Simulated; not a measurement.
Species: the lawrencium ion Lr2+. Configuration: [Rn] 5f14 7s1 (the NIST ground configuration). All-electron calculation, non-relativistic Kohn-Sham, r2SCAN, spin-polarised, spherical densities, point nucleus; open shells are filled with parallel spins first (spin-orbit coupling, left out, can overturn this in heavy ions); meta-GGA in the generalised Kohn-Sham scheme; relativity is left out, which matters for an element this heavy. Program: a radial shooting solver on a logarithmic mesh with Libxc functionals.

Unscreened Slater integrals over Kohn-Sham orbitals (cm^-1). They are taken over the spin-up orbitals.

| integral | value |
|---|---|
| F0(7s,7s) | 55472 |
| F0(7s,5f) | 70996 |
| G3(7s,5f) | 2618.7 |
| F0(7s,6p) | 67724 |
| G1(7s,6p) | 4957.7 |
| F0(7s,6s) | 68538 |
| G0(7s,6s) | 2958.2 |
| F0(5f,5f) | 216970 |
| F2(5f,5f) | 108770 |
| F4(5f,5f) | 71570 |
| F6(5f,5f) | 52790 |
| F0(5f,6p) | 146350 |
| F2(5f,6p) | 55733 |
| G2(5f,6p) | 27404 |
| G4(5f,6p) | 21398 |
| F0(5f,6s) | 159220 |
| G3(5f,6s) | 30962 |
| F0(6p,6p) | 123350 |
| F2(6p,6p) | 67729 |
| F0(6p,6s) | 129750 |
| G1(6p,6s) | 89752 |
| F0(6s,6s) | 137540 |

The calculation behind this took 0.75 s of wall time on one thread (processor not recorded).
